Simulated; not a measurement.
Species: the radon ion Rn74+. Configuration: [Ne] 3s2.

All-electron calculation, Dirac Kohn-Sham, PBE, spin-unpolarised, spherical densities, finite nucleus; Fermi nuclear charge, rms radius 5.6915 fm. Program: a radial shooting solver on a logarithmic mesh with Libxc functionals.

Energy parts (eV):
total: -443380.11
kinetic: 551142.72
electron-nucleus: -1021244.76
Hartree: 31621.03
exchange-correlation: -4899.10

Orbitals (lengths in bohr, moments of r in powers of bohr; <r^-3> diverges for s and p1/2; r(max) is where P^2 peaks):
| orbital | occ. | eigenvalue (eV) | r(max) | <r^2> | <r^-3> | <1/r> | small-component weight |
|---|---|---|---|---|---|---|---|
| 1s1/2 | 2 | -105449.6 | 0.009123 | 0.0003149 | - | 109.2 | 1.09e-01 |
| 2s1/2 | 2 | -24603.70 | 0.05329 | 0.004568 | - | 27.63 | 2.60e-02 |
| 2p1/2 | 2 | -24039.18 | 0.03857 | 0.003175 | - | 27.53 | 2.60e-02 |
| 2p3/2 | 4 | -21205.28 | 0.04659 | 0.004276 | 28640 | 21.39 | 2.27e-02 |
| 3s1/2 | 2 | -10087.57 | 0.1433 | 0.02575 | - | 11.06 | 1.04e-02 |

The highest occupied level is 3s1/2 at -10087.6 eV. The electron density at the nucleus is 3.747e+06 e/bohr^3.

The calculation behind this took 0.04 s of wall time on one thread (processor not recorded).
